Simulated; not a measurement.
Program: an electronic-structure code. Geometries: PBE0-D4/def2-TZVP. ΔE: electronic, gas phase. CCSD(T)/CBS adds triple-zeta CCSD(T) − MP2 to the extrapolated MP2 energy (def2 sets, frozen cores). Functionals use def2-TZVPP. B3LYP here is the variant with VWN-RPA as its local correlation; programs differ in this. For Ge outer-core shells are correlated without core-valence functions, which leaves a few kJ/mol of doubt a bond. Scalar relativity is left out up to krypton. One conformer a species, not always the lowest.

Reaction (redistribution): `[CH3][AlH][O][SiH2]O` + `S=C[CH2][GeH3]` → `[CH3][AlH][CH2][GeH3]` + `O[SiH2]OC=S`

```
                species  B3LYP-D4 energy (Eh)
 `[CH3][AlH][O][SiH2]O`            -725.01590
       `S=C[CH2][GeH3]`           -2555.11223
`[CH3][AlH][CH2][GeH3]`           -2401.18970
          `O[SiH2]OC=S`            -878.87272
```

Work out ΔE.

ΔE = (-2401.18970) + (-878.87272) − (-725.01590) − (-2555.11223) = 0.06571 Eh = +172.5 kJ/mol. CCSD(T)/CBS gives +178.5 kJ/mol.

Largest T1 diagnostic among the species: 0.016.

In def2-TZVPP, CCSD(T) changes the Hartree–Fock value by −11.4 kJ/mol (the triples alone add −3.8 kJ/mol) and MP2 changes it by −6.1 kJ/mol. From PBE to PBE0 (25 % exact exchange), in def2-TZVPP and without D4, ΔE moves by +7.8 kJ/mol.

Wall-clock times of runs on species here (9 to 13 atoms): PBE0-D4/def2-TZVPP single point (4 runs), 2.4 to 5.5 s each; CCSD(T)/def2-TZVPP single point (4 runs), 95 s to 4.6 min each. They ran on 4 threads of various Arm Neoverse processors (where recorded). Some hosts were shared, and the program was a development build.
